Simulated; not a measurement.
Results of a calculation; reference values are marked as such.
Problem. At IV, 82 electrons, occupied as [Xe] 4f14 5d8.5 6s2 6p3.5 (fractional occupations, a model configuration). Code: a radial shooting solver on a logarithmic mesh with Libxc functionals. Model: scalar-relativistic Kohn-Sham, BLYP, spin-unpolarised, spherical densities, finite nucleus; Fermi nuclear charge, rms radius 5.5391 fm. Some entries of the table are withheld. Estimate them.

orbital  occ.  eigenvalue (eV)  <1/r> (bohr^-1)  r(max) (bohr)
1s          2        -95907.41            107.2       0.009303
2s          2        -17423.40            25.21        0.05433
2p          6        -14831.94            21.86        0.04555
3s          2        -4282.382            9.337         0.1533
3p          6              (1)            8.373         0.1542
3d         10        -2829.042            7.834         0.1257
4s          2        -1039.697            4.040         0.3434
4p          6              (2)            3.613         0.3635
4d         10        -529.7654              (3)         0.3683
4f         14        -235.5560            2.885         0.3273
5s          2        -226.2706            1.751         0.7346
5p          6        -156.0119            1.513         0.8165
5d        8.5         -77.1761            1.205         0.9536
6s          2         -50.9453           0.7252          1.637
6p        3.5         -34.8359           0.5888          1.954

Solution. 
(1) 3p eigenvalue (eV): -3546.789
(2) 4p eigenvalue (eV): -798.6490
(3) 4d <1/r> (bohr^-1): 3.256

Cost: the run behind this took 0.16 s on one thread (processor not recorded).
